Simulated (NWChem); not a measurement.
# C₂H₃FO₂Si; SMILES O=C1O[SiH2][C@H]1F

```xyz
9

O     -1.1984     1.7316    -0.1102
C     -0.6890     0.6766     0.0729
O     -1.2990    -0.5438    -0.0261
Si     0.1738    -1.4486    -0.0827
C      0.7604     0.2915     0.4268
F      1.7269     1.0066    -0.1928
H      0.5075    -1.9095    -1.4529
H      0.1918    -2.5497     0.9125
H      0.8754     0.3692     1.5250
```
Atoms are numbered in this order, from 1.

Program: NWChem. Coordinates come from a PBE0/def2-SVP optimisation.

Question: Order these by “dipole (D)”, lowest first: B3LYP/def2-TZVP; LDA (Slater exchange, VWN5)/def2-TZVP; TPSSh/def2-TZVP; PBE/def2-TZVP.

Answer: PBE/def2-TZVP (3.95), LDA (Slater exchange, VWN5)/def2-TZVP (4.08), TPSSh/def2-TZVP (4.16), B3LYP/def2-TZVP (4.32)
